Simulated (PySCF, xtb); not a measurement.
B(H)(Me)2(PH3) (C₂H₁₀BP), SMILES CBC.P (of its parts, which are bonded in the computed structure), neutral, multiplicity 1.

Geometry: B3LYP-D3(BJ)/def2-SVP. The structure was generated by enumeration; whether it is a known compound was not checked.

These are IEF-PCM-ωB97X/def2-SVP (PySCF 2.14.0) values and carry that method's errors.

The values are the electrostatic part of the solvation free energy, E(continuum) − E(gas) at the gas-phase geometry, in a cavity of scaled van der Waals radii (PySCF's table); cavitation and dispersion terms are not included. In vacuum the orbital gap is 12.93 eV. The dipole moment in vacuum is 3.86 D.

Computed values in water (ε = 78.36), ethanol (ε = 24.85), acetone (ε = 20.49):
```tsv
solvent	ε	ΔG(elec) (kcal/mol)	dipole (D)	gap (eV)
water	78.36	-5.7	5.18	13.50
ethanol	24.85	-5.4	5.12	13.48
acetone	20.49	-5.4	5.10	13.47
```

For comparison, GFN2-xTB/ALPB(water) (xtb, at the GFN2-xTB geometry, all terms of that model) gives -3.0 kcal/mol.
